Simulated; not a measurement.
Reactions of AlBrH₄O₂Si, SMILES `[OH][Al]([Br])[O][SiH3]`.

Calculated with an electronic-structure code (gas phase, PBE0-D4/def2-TZVP geometries, no zero-point term in ΔE). CBS: MP2 limit from def2 TZ/QZ plus the TZ coupled-cluster correction, frozen cores. This one scheme is used for every species. Functionals use def2-TZVPP. For Br, Ga outer-core shells are correlated without core-valence functions, which leaves a few kJ/mol of doubt a bond. Scalar relativity is left out up to krypton. Each species was taken in one conformer, which may not be the lowest.

```csv
reaction,CCSD(T)/CBS(def2) (kcal/mol)
`[OH][Al]([Br])[O][SiH3]` → `O[SiH](Br)[O][AlH2]`,?
`[OH][Al]([Br])[O][SiH3]` + `C=C[SiH2]O` → `[SiH3][O][AlH][Br]` + `C=C(O)[SiH2]O`,46.9
`[OH][Al]([Br])[O][SiH3]` + `CO[Si](C)(N)F` → `CO[Si](N)(F)[SiH3]` + `C[O][Al]([OH])[Br]`,55.0
`[OH][Al]([Br])[O][SiH3]` + `C[O][Ga]([OH])[Cl]` → `C[O][Al]([OH])[Br]` + `[OH][Ga]([Cl])[O][SiH3]`,?
`[OH][Al]([Br])[O][SiH3]` + HCl → `[SiH3][O][Al]([Cl])[Br]` + H₂O,-6.3
`[OH][Al]([Br])[O][SiH3]` + `CO[SiH2][SiH](O)F` → `C[O][Al]([OH])[O][SiH3]` + `O[SiH](F)[SiH2]Br`,3.8
`[OH][Al]([Br])[O][SiH3]` + `CC(=N)Cl` → `C/C(Cl)=N\[SiH3]` + `[OH][Al]([OH])[Br]`,18.3
`[OH][Al]([Br])[O][SiH3]` + `F[SiH2][NH][AlH2]` → `[OH][Al]([F])[Br]` + `[AlH2][NH][SiH2]O[SiH3]`,?
`[OH][Al]([Br])[O][SiH3]` + HCl → `[OH][Al]([Cl])[O][SiH3]` + HBr,0.2
`[OH][Al]([Br])[O][SiH3]` + `C=CCCC` → `C=CCC[SiH3]` + `C[O][Al]([OH])[Br]`,42.8
```

(1) Fill in the missing values. (Estimate.)

Largest T1 diagnostic: 0.013, for `C[O][Ga]([OH])[Cl]`.

## Answers

(1) The calculation gave: `[OH][Al]([Br])[O][SiH3]` → `O[SiH](Br)[O][AlH2]`: +18.5 kcal/mol; `[OH][Al]([Br])[O][SiH3]` + `C[O][Ga]([OH])[Cl]` → `C[O][Al]([OH])[Br]` + `[OH][Ga]([Cl])[O][SiH3]`: +2.1 kcal/mol; `[OH][Al]([Br])[O][SiH3]` + `F[SiH2][NH][AlH2]` → `[OH][Al]([F])[Br]` + `[AlH2][NH][SiH2]O[SiH3]`: +1.4 kcal/mol.

Wall times of runs on species here (2 to 15 atoms): PBE0-D4/def2-TZVPP single point (26 runs), 0.2 to 15 s each on 2 to 4 threads, plus one NVIDIA H100 GPU for 4 of the runs; PBE0-D4/def2-TZVP vibrational analysis (18 runs), 0.8 s to 4 min each on 2 to 4 threads, plus one NVIDIA H100 GPU for one of the runs. They ran on various AMD EPYC, Arm Neoverse and Intel Xeon processors (where recorded). Some hosts and some GPUs were shared with other jobs. The program was a development build.
